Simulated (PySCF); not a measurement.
Species: MoO2(CH2SiH3)2, C2H10MoO2Si2 (singlet state).
Cartesian coordinates in Å at the PBE0-D3(BJ)/def2-SVP level; atoms count from 1:
```xyz
17
C2H10MoO2Si2 angstrom
Mo     0.3887   -0.0007    0.2936
O      0.3510    0.0066    1.9673
O      1.9696   -0.0082   -0.2520
C     -0.5322    1.7301   -0.4180
Si     0.2683    3.3839    0.0249
H     -0.5432    1.6298   -1.5207
H     -1.5735    1.7167   -0.0449
H      0.3147    3.5459    1.5073
H      1.6535    3.4325   -0.5274
H     -0.5267    4.5083   -0.5607
C     -0.5511   -1.7308   -0.3961
Si     0.0804   -3.3818    0.2721
H     -1.6222   -1.6298   -0.1359
H     -0.4455   -1.7221   -1.4973
H      1.5543   -3.4883    0.0645
H     -0.2269   -3.4800    1.7286
H     -0.5876   -4.5125   -0.4450
```

Level of theory: PBE0-D3(BJ)/def2-SVP geometry optimisation, gas phase, def2 core potentials past Kr (PySCF 2.14.0).

(1) Which atoms are bound to Mo1, and at what distances?

(2) List the angles at Mo1.

(3) What is the shape at Mo1?

(4) What are the other bond lengths?

(5) Give some angles away from the centre.

Answers

(1) 4 atoms: O3 1.672 Å, O2 1.674 Å, C4 2.086 Å, C11 2.086 Å. The nearest atom not counted as bound is H6, at 2.61 Å (others tie with it).

(2) 
```tsv
angle	degrees	distance of the outer atoms (Å)
C4–Mo1–C11	112.1	3.46
O2–Mo1–O3	110.3	2.75
O2–Mo1–C4	109.1	3.07
O2–Mo1–C11	108.9	3.07
O3–Mo1–C11	108.3	3.06
O3–Mo1–C4	108.0	3.05
```

(3) Tetrahedral: angles from 108.0° to 112.1°; τ4 = (360° − α − β)/141° = 0.98 with α and β the two widest (0 for a square, 1 for a tetrahedron).

(4) C4–Si5, C11–Si12 1.890 Å; C4–H6 and 3 like bonds 1.107 Å; Si5–H8 and 5 like bonds 1.493 Å.

(5) Mo1–C4–Si5 117.3°.

Point group: near C2, missed by 0.13 Å at most; the miss may be what the optimiser left on a soft mode. Charge 0, singlet. PBE0-D3(BJ)/def2-SVP frequencies: not computed here.

Run time: the PBE0-D3(BJ)/def2-SVP geometry optimisation behind this (17 atoms in its input) took 3.7 min of wall time on one thread of Arm Neoverse V1, with a peak memory of 0.73 GiB. The host was shared with other jobs, which can slow a run.
